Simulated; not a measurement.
C2H9NSSi can be A, `CN(C)[SiH2]S`, or B, `CN[SiH](C)S`.

Calculated with an electronic-structure code (gas phase, PBE0-D4/def2-TZVP geometries, no zero-point term in ΔE). CCSD(T)/CBS adds triple-zeta CCSD(T) − MP2 to the extrapolated MP2 energy (def2 sets, frozen cores). Functionals use def2-TZVPP. B3LYP here is the variant with VWN-RPA as its local correlation; programs differ in this. One conformer a species, not always the lowest.

(1) Which isomer does CCSD(T)/CBS put lower? Give the gap. (An estimate is asked.)

(2) Give E(B) − E(A) in kJ/mol with B3LYP-D4, HF/def2-TZVPP, CCSD(T)/def2-TZVPP, PBE0-D4, B2PLYP, PBE-D4, MP2/def2-TZVPP. (Estimate.)

Largest T1 diagnostic: 0.011.

Answers

(1) The calculation gave: B, by 70.0 kJ/mol.

(2) Computed: B3LYP-D4 -66.3, HF/def2-TZVPP -66.4, CCSD(T)/def2-TZVPP -66.6, PBE0-D4 -69.0, B2PLYP -67.8, PBE-D4 -66.4, MP2/def2-TZVPP -68.9. None reverses the order clearly.

Wall times of runs on species here (14 atoms): PBE-D4/def2-TZVPP single point (2 runs), 3.2 to 3.5 s each; CCSD(T)/def2-TZVPP single point (2 runs), 14 min each. They ran on 4 threads of Arm Neoverse V1 or Arm Neoverse V2. The hosts were shared, and the program was a development build.
